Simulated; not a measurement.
A made-up structure of C2H4NSi (charge +1), closed shell:

```xyz
8
angstrom
C 0.1403 0.3971 0.1685
C -0.2871 -0.8132 -0.3448
Si 0.7319 2.0728 0.8791
N -0.7302 -2.0680 -0.8770
H 2.0838 2.7860 0.2687
H -0.1158 2.7879 2.0951
H -0.1649 -2.5819 -1.7151
H -1.6581 -2.5808 -0.4743
```

It is relaxed with PBE-D4/def2-SVP and then PBE0-D4/def2-TZVP. Atoms count as bonded within 1.22 times the sum of their covalent radii (H–H: 0.88 Å). The end point is not checked to be a true minimum.

**Question.** Does its bonding change? (Judge from chemistry; the calculation decides.)

**Answer.** Computed: No: no bond forms or breaks.

Where it ends: The first stage lowers the energy by 2.20 eV in 6 steps. It ends as C₂H₄NSi ([NH2][C][C][SiH2]), total charge +1:
| atom | x (Å) | y (Å) | z (Å) |
| --- | --- | --- | --- |
| C1 | 0.1252 | 0.3546 | 0.1503 |
| C2 | -0.2564 | -0.7261 | -0.3079 |
| Si3 | 0.6535 | 1.8508 | 0.7849 |
| N4 | -0.6520 | -1.8465 | -0.7831 |
| H5 | 1.8605 | 2.4874 | 0.2400 |
| H6 | -0.1033 | 2.4893 | 1.8707 |
| H7 | -0.1471 | -2.3053 | -1.5313 |
| H8 | -1.4804 | -2.3043 | -0.4235 |

Labels in which every atom is bracketed show which atoms are joined, not bond orders.

For scale, one of the runs: PBE0-D4/def2-TZVP relaxation, 154 basis functions, launched by `dft run in.yaml --threads 2 --pin off --events-out ev --progress --plain --max-ram 4352MiB`. Hardware: 2 CPU threads of an Intel Xeon Platinum 8259CL, shared host. Wall time about 29 s.
